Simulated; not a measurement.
Results of a calculation; reference values are marked as such.
Th, 90 electrons, occupied as [Rn] 6d2 7s2 (the NIST ground configuration).

Level of theory: scalar-relativistic Kohn-Sham, r2SCAN, spin-polarised, spherical densities, finite nucleus; open shells are filled with parallel spins first (spin-orbit coupling, left out, can overturn this in heavy ions); meta-GGA in the generalised Kohn-Sham scheme; Fermi nuclear charge, rms radius 5.7848 fm (a radial shooting solver on a logarithmic mesh with Libxc functionals).

Energy parts (hartree):
total: -26436.6301
kinetic: 30783.5607
electron-nucleus: -66638.7788
Hartree: 9872.3846
exchange-correlation: -453.7966

Orbitals (lengths in bohr, moments of r in powers of bohr; r(max) is where P^2 peaks; r(90%) holds 90 % of the orbital's charge):
| orbital | occ. | eigenvalue (hartree) | <r> | r(max) | r(90%) | <r^2> |
|---|---|---|---|---|---|---|
| 1s up | 1 | -4043.771 | 0.01410 | 0.008451 | 0.0261 | 0.0002786 |
| 1s down | 1 | -4043.771 | 0.01410 | 0.008451 | 0.0261 | 0.0002786 |
| 2s up | 1 | -751.1956 | 0.05922 | 0.04994 | 0.0924 | 0.004173 |
| 2s down | 1 | -751.1940 | 0.05922 | 0.04994 | 0.0924 | 0.004173 |
| 2p up | 3 | -628.9278 | 0.05487 | 0.04243 | 0.0897 | 0.003690 |
| 2p down | 3 | -628.9266 | 0.05487 | 0.04242 | 0.0897 | 0.003690 |
| 3s up | 1 | -188.8090 | 0.1526 | 0.1411 | 0.224 | 0.02669 |
| 3s down | 1 | -188.8087 | 0.1526 | 0.1411 | 0.224 | 0.02669 |
| 3p up | 3 | -154.5389 | 0.1564 | 0.1433 | 0.234 | 0.02841 |
| 3p down | 3 | -154.5385 | 0.1564 | 0.1433 | 0.234 | 0.02841 |
| 3d up | 5 | -123.6395 | 0.1423 | 0.1172 | 0.220 | 0.02365 |
| 3d down | 5 | -123.6385 | 0.1423 | 0.1172 | 0.220 | 0.02365 |
| 4s up | 1 | -47.78521 | 0.3317 | 0.3149 | 0.474 | 0.1240 |
| 4s down | 1 | -47.78428 | 0.3317 | 0.3149 | 0.474 | 0.1240 |
| 4p up | 3 | -36.53695 | 0.3561 | 0.3353 | 0.514 | 0.1439 |
| 4p down | 3 | -36.53622 | 0.3561 | 0.3353 | 0.514 | 0.1439 |
| 4d up | 5 | -24.78415 | 0.3705 | 0.3389 | 0.548 | 0.1580 |
| 4d down | 5 | -24.78315 | 0.3705 | 0.3389 | 0.548 | 0.1580 |
| 4f up | 7 | -12.22241 | 0.3704 | 0.2970 | 0.576 | 0.1611 |
| 4f down | 7 | -12.22119 | 0.3704 | 0.2970 | 0.576 | 0.1611 |
| 5s up | 1 | -10.56414 | 0.6992 | 0.6609 | 0.987 | 0.5461 |
| 5s down | 1 | -10.55984 | 0.6993 | 0.6608 | 0.987 | 0.5462 |
| 5p up | 3 | -7.14198 | 0.7853 | 0.7325 | 1.12 | 0.6918 |
| 5p down | 3 | -7.13810 | 0.7856 | 0.7325 | 1.12 | 0.6923 |
| 5d up | 5 | -3.40368 | 0.9288 | 0.8331 | 1.35 | 0.9804 |
| 5d down | 5 | -3.40080 | 0.9290 | 0.8333 | 1.35 | 0.9805 |
| 6s up | 1 | -1.72521 | 1.551 | 1.420 | 2.21 | 2.689 |
| 6s down | 1 | -1.71599 | 1.539 | 1.416 | 2.18 | 2.643 |
| 6p up | 3 | -0.89621 | 1.897 | 1.686 | 2.74 | 4.050 |
| 6p down | 3 | -0.86639 | 1.868 | 1.672 | 2.69 | 3.925 |
| 6d up | 2 | -0.13112 | 3.084 | 2.423 | 4.76 | 11.15 |
| 6d down | 0 | -0.08128 | 3.269 | 2.398 | 5.22 | 12.82 |
| 7s up | 1 | -0.17898 | 3.978 | 3.495 | 5.76 | 17.80 |
| 7s down | 1 | -0.14683 | 4.295 | 3.691 | 6.28 | 20.82 |

The highest occupied level is 6d up at -3.568 eV. Spin moment in Bohr magnetons: 2. Summed over all electrons, <r^2> = 110.7 bohr^2, which gives a Langevin (diamagnetic) susceptibility term of -87.6 x 10^-6 cm^3/mol. The spin density at the nucleus is 13.34 e/bohr^3 (1s 0.25, 2s -0.97, 3s 0.08, 4s 1.28, 5s -0.49, 6s -22.91, 7s 36.10). The density falls to 0.001 e/bohr^3 at r = 5.48 bohr. For comparison, the ionisation energy in NIST's Atomic Spectra Database is 6.307 eV (measured). In exact Kohn-Sham theory the highest level is minus the ionisation energy, but local and semilocal functionals leave it too shallow, through self-interaction and a potential that decays too fast; potentials with the right tail come closer. The electron density at the nucleus is 5.726e+06 e/bohr^3 (large components only).

The run behind this took 0.27 s of wall time on one thread (processor not recorded).
